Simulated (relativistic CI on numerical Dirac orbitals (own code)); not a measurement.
# Sensitivity of the levels of Po⁴⁶⁺ to α

These numbers are calculated, not measured: Dirac-Coulomb-Breit CI, orbitals from a KLI potential per configuration, derivatives by finite differences, unscaled Slater integrals, QED left out (own radial code, finite nucleus).

Configuration list (outside the closed core [Ar] 3d10): 4s2 4p6 4d2, 4s2 4p6 4d 4f, 4s2 4p5 4d3, 4s 4p6 4d2 4f, 4s2 4p6 4f 5s, 4s2 4p6 4f2, 4s 4p6 4f3, 4p6 4d4, 4p5 4d5. Double excitations out of closed p, d and f shells are left out; levels of such configurations are missing from the list, as are those of other unlisted configurations, and high levels can miss mixing partners.

With x = (α/α₀)² − 1 an excitation energy changes as ω = ω₀ + qx; K = 2q/ω₀ is the relative enhancement. Terms are leading LS components, so labels can repeat.

Lowest level 4s2 4p6 4d2 3F_2.

| Level | ω₀ (cm⁻¹) | q (cm⁻¹) | K |
| --- | --- | --- | --- |
| 4s2 4p6 4d2 3P_0 | 83667 | 7074 | 0.169 |
| 4s2 4p6 4d2 3F_3 | 285560 | 305500 | 2.14 |
| 4s2 4p6 4d2 3P_2 | 324492 | 304800 | 1.88 |
| 4s2 4p6 4d2 3P_1 | 339042 | 307100 | 1.81 |
| 4s2 4p6 4d2 1G_4 | 340921 | 308800 | 1.81 |
| 4s2 4p6 4d2 3F_4 | 603605 | 608500 | 2.02 |
| 4s2 4p6 4d2 1D_2 | 632407 | 613000 | 1.94 |
| 4s2 4p6 4d2 1S_0 | 718897 | 609100 | 1.69 |
| 4s2 4p5 4d3 3D°_2 | 1555143 | 100500 | 0.129 |
| 4s2 4p5 4d3 5D°_1 | 1575625 | 114000 | 0.145 |
| 4s2 4p5 4d3 5D°_0 | 1591572 | 102100 | 0.128 |
| 4s2 4p5 4d3 3F°_3 | 1604812 | 98960 | 0.123 |
| 4s2 4p5 4d3 5F°_3 | 1798805 | 397600 | 0.442 |

At this charge energies of transitions that change n are usually good to better than 1 %, and those within a shell (Δn = 0) to a few per cent.
